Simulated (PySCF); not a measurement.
Ga(H)2(Me)(NH3) (CH8GaN), SMILES N.[GaH2][CH3] (of its parts, which are bonded in the computed structure), neutral, multiplicity 1.

Geometry optimised at B3LYP-D3(BJ)/def2-SVP. The structure was generated by enumeration; whether it is a known compound was not checked.

These are TDA-PBE/def2-SVPD run with PySCF values and carry that method's errors.

Vertical excitations. Isolated molecule, no solvent. State labels are in the subgroup Cs.

Computed UV-visible absorptions:
| state | symmetry | energy (eV) | λ (nm) | f | main pairs |
|---|---|---|---|---|---|
| S1 | A' | 4.86 | 255 | 0.002 | HOMO→LUMO 100 % |
| S2 | A" | 4.99 | 249 | 0.005 | HOMO−1→LUMO 100 % |
| S3 | A' | 6.23 | 199 | 0.053 | HOMO→LUMO+1 98 % |
| S4 | A" | 6.28 | 197 | 0.006 | HOMO−1→LUMO+1 99 % |
| S5 | A' | 6.67 | 186 | 0.084 | HOMO→LUMO+2 91 % |
| S6 | A" | 6.79 | 183 | 0.031 | HOMO−1→LUMO+2 96 % |
| S7 | A" | 6.81 | 182 | 0.009 | HOMO→LUMO+3 97 % |
| S8 | A' | 6.90 | 180 | 0.071 | HOMO−2→LUMO 62 %, HOMO−1→LUMO+3 23 %, HOMO→LUMO+4 13 % |
| S9 | A' | 6.94 | 179 | 0.030 | HOMO−1→LUMO+3 76 %, HOMO−2→LUMO 16 % |
| S10 | A' | 6.99 | 177 | 0.089 | HOMO→LUMO+4 71 %, HOMO−2→LUMO 19 % |
| T1 | A' | 4.78 | 259 | 0 | HOMO→LUMO 100 % |
| T2 | A" | 4.88 | 254 | 0 | HOMO−1→LUMO 100 % |
| T3 | A' | 5.94 | 209 | 0 | HOMO→LUMO+1 99 % |
| T4 | A" | 6.08 | 204 | 0 | HOMO−1→LUMO+1 98 % |
Triplets are in the Tamm–Dancoff approximation.
